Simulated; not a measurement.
**Molecular dynamics of H$_{3}$C$_{2}$N**

Input file:

```yaml
accuracy: low
crystal:
  lattice:
    - [7.474581, 0.0, 0.0]
    - [0.0, 7.474581, 0.0]
    - [0.0, 0.0, 7.474581]
  atoms:
    - { symbol: C, position: [0.61825194, 0.43810414, 0.06764361] }
    - { symbol: C, position: [0.55348992, 0.44430028, 0.25024537] }
    - { symbol: "N", position: [0.49933851, 0.45675397, 0.39602309] }
    - { symbol: H, position: [0.64401424, 0.57628606, 0.02404676] }
    - { symbol: H, position: [0.74110002, 0.35783016, 0.05601672] }
    - { symbol: H, position: [0.51371044, 0.38011963, -0.01726005] }
    - { symbol: C, position: [0.01594104, 0.05105131, 0.23843049] }
    - { symbol: C, position: [0.03120152, 0.14200265, 0.40927666] }
    - { symbol: "N", position: [0.04534544, 0.21730626, 0.54600542] }
    - { symbol: H, position: [-0.02774273, 0.14520483, 0.13382433] }
    - { symbol: H, position: [0.14634395, -0.00405161, 0.19592703] }
    - { symbol: H, position: [-0.08594917, -0.05451316, 0.24724164] }
    - { symbol: C, position: [0.2464303, 0.74562026, 0.71950782] }
    - { symbol: C, position: [0.32394165, 0.79735262, 0.88889661] }
    - { symbol: "N", position: [0.3844164, 0.83947256, 1.02592162] }
    - { symbol: H, position: [0.1345963, 0.83583237, 0.68945313] }
    - { symbol: H, position: [0.34567305, 0.75338726, 0.61152335] }
    - { symbol: H, position: [0.19725705, 0.60743953, 0.72988698] }
    - { symbol: C, position: [0.4816581, 0.15583912, 0.68527762] }
    - { symbol: C, position: [0.55833451, 0.04957379, 0.54256645] }
    - { symbol: "N", position: [0.62114085, -0.03757165, 0.42964011] }
    - { symbol: H, position: [0.33510983, 0.16271584, 0.67191011] }
    - { symbol: H, position: [0.5174348, 0.09774029, 0.81527819] }
    - { symbol: H, position: [0.53322628, 0.2926038, 0.67375141] }
    - { symbol: C, position: [0.75306314, 0.63680098, 0.67556395] }
    - { symbol: C, position: [0.80407571, 0.77716055, 0.7981712] }
    - { symbol: "N", position: [0.84490914, 0.89214606, 0.89446924] }
    - { symbol: H, position: [0.75496809, 0.68934541, 0.53863618] }
    - { symbol: H, position: [0.84180419, 0.52006352, 0.68779017] }
    - { symbol: H, position: [0.61510699, 0.59389092, 0.70092507] }
    - { symbol: C, position: [0.06867612, 0.58754552, 0.29704039] }
    - { symbol: C, position: [0.12571465, 0.48818847, 0.13992335] }
    - { symbol: "N", position: [0.16626374, 0.4065114, 0.0126106] }
    - { symbol: H, position: [0.07424363, 0.49949642, 0.41435663] }
    - { symbol: H, position: [0.15696745, 0.70366823, 0.31625567] }
    - { symbol: H, position: [-0.06993821, 0.63461011, 0.27823197] }
basis:
  ecutwfc: 420.0
kpoints:
  mp_grid: { grid: [1, 1, 1] }
hamiltonian:
  xc: pbe
scf:
  occupations: { method: fermi_dirac, width: 0.05 }
  lower_state_search: "off"
md:
  timestep: 0.5
  n_steps: 300
  ensemble: nvt_langevin
  temperature: 400.0
  initial_velocities: maxwell_boltzmann
  seed: 960406
  friction: 0.02
```

Command:

```bash
$ dft run input.yaml --threads 1 --pin off --max-ram 3072MiB --backend cpu --events-out ev --progress --plain --runs-dir out
```

It starts from a partly relaxed structure (largest force component 0.78 eV/Å).

Output, in part (step lines):

```
md step     0: t =     0.00 fs  T =   388.9 K  F+E_penalty+E_count = -5600.16197888 eV  E_kin = 1.809640 eV  (9 SCF iters)
md step     1: t =     0.50 fs  T =   398.8 K  F+E_penalty+E_count = -5600.11366979 eV  E_kin = 1.855875 eV  (8 SCF iters)
md step     2: t =     1.00 fs  T =   374.4 K  F+E_penalty+E_count = -5600.00348091 eV  E_kin = 1.742391 eV  (8 SCF iters)
md step     3: t =     1.50 fs  T =   359.2 K  F+E_penalty+E_count = -5599.86261390 eV  E_kin = 1.671464 eV  (8 SCF iters)
md step     4: t =     2.00 fs  T =   316.1 K  F+E_penalty+E_count = -5599.72017501 eV  E_kin = 1.471091 eV  (8 SCF iters)
md step     5: t =     2.50 fs  T =   297.5 K  F+E_penalty+E_count = -5599.60021714 eV  E_kin = 1.384394 eV  (6 SCF iters)
md step     6: t =     3.00 fs  T =   274.3 K  F+E_penalty+E_count = -5599.51761836 eV  E_kin = 1.276335 eV  (6 SCF iters)
md step     7: t =     3.50 fs  T =   257.6 K  F+E_penalty+E_count = -5599.48157804 eV  E_kin = 1.198606 eV  (6 SCF iters)
[... lines left out ...]
```

The steps, from the saved trajectory:

```csv
time (fs),T (K),potential energy less start (eV)
0.0,389,0.000
5.0,285,0.599
10.0,278,0.800
15.0,238,1.065
20.0,258,1.162
25.0,265,1.269
30.0,259,1.300
35.0,400,0.835
40.0,394,0.985
45.0,322,1.236
50.0,335,1.131
55.0,350,0.989
60.0,299,1.459
65.0,307,1.561
70.0,320,1.575
75.0,373,1.344
80.0,325,1.615
85.0,413,1.207
90.0,384,1.290
95.0,387,1.518
100.0,376,1.169
105.0,331,1.345
110.0,362,1.180
115.0,340,1.373
120.0,342,1.430
125.0,377,1.304
130.0,350,1.460
135.0,383,1.505
140.0,323,1.721
145.0,349,1.764
150.0,337,1.798
```

All steps were run. The mean temperature of the second half is 11 % below the set value. A run of 0.15 ps of so small a system gives no equilibrium averages. Limits of this set-up: coarse k mesh, low accuracy level.

Mean squared displacements from the first frame to the last, about the centre of mass: C 0.19 Å², N 0.26 Å², H 0.64 Å².

Last frame:

```xyz
36
Lattice="7.4746 0.0000 0.0000 0.0000 7.4746 0.0000 0.0000 0.0000 7.4746" Properties=species:S:1:pos:R:3
C 4.765 2.601 0.919
C 4.192 3.434 1.959
N 3.878 4.049 2.889
H 5.986 2.743 1.046
H 4.549 1.525 1.139
H 4.468 2.993 -0.135
C -0.073 0.335 1.635
C 0.394 0.921 2.807
N 0.854 1.557 3.701
H -0.602 0.924 0.835
H 0.763 -0.020 1.013
H -0.889 -0.401 1.994
C 1.930 5.850 5.290
C 2.525 6.327 6.492
N 2.809 6.810 7.525
H 1.346 6.669 4.942
H 2.721 5.545 4.554
H 1.298 4.955 5.559
C 3.708 1.617 5.008
C 4.248 0.610 4.034
N 4.573 -0.057 3.142
H 2.575 1.562 5.116
H 4.140 1.358 5.943
H 3.990 2.583 4.766
C 6.050 4.284 4.948
C 6.296 5.232 6.018
N 6.270 6.052 6.831
H 5.767 4.880 3.962
H 6.823 3.489 4.914
H 5.090 3.814 5.234
C 0.865 4.462 2.376
C 1.060 3.866 1.096
N 1.301 3.374 0.078
H 1.072 3.706 3.182
H 1.518 5.361 2.519
H -0.304 4.758 2.476
```

The run took 5.6 min on 1 thread of Intel(R) Xeon(R) 6975P-C (Granite Rapids) (shared host), peak memory 0.51 GiB.
